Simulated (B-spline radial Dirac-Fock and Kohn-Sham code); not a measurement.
**Scattering functions of Db⁸⁷⁺**

System: Db⁸⁷⁺, configuration [Ne] 3s2 3p6 (predicted ground configuration).

The computed values come from a radial atomic solver: Dirac-Fock orbitals of the configuration average with a finite nucleus. f₀ is the Fourier transform of the spherical electron density, S the Waller-Hartree incoherent function, and s = sin θ/λ. The electron scattering factor follows from the Mott-Bethe formula f_e = 0.023934 Å⁻¹·(Z − f₀)/s².

```
s (Å⁻¹)      f₀       S  f_e (Å)
      0  18.000   0.000        –
   0.07  17.995   0.006  424.976
   0.08  17.993   0.008  325.379
    0.1  17.989   0.012  208.252
   0.12  17.984   0.018  144.627
   0.15  17.976   0.028   92.571
   0.19  17.961   0.045   57.706
   0.23  17.943   0.066   39.388
   0.29  17.910   0.104   24.785
   0.35  17.868   0.151   17.024
   0.43  17.802   0.227   11.287
   0.53  17.701   0.341    7.438
   0.65  17.553   0.507    4.954
   0.81  17.314   0.773    3.199
   0.99  16.990   1.124    2.149
   1.22  16.503   1.639    1.423
    1.5  15.816   2.338    0.949
   1.84  14.881   3.244    0.637
   2.27  13.610   4.401    0.424
   2.79  12.066   5.728    0.286
   3.43  10.329   7.181    0.193
   4.22   8.607   8.682    0.130
   5.18   7.167  10.111    0.087
```

f₀ starts at the number of electrons, 18, and has fallen to half at s ≈ 4.04 Å⁻¹. The sum of ⟨r²⟩ over the electrons is 0.1465 bohr². For an ion f_e diverges as s goes to zero, because of the net charge.
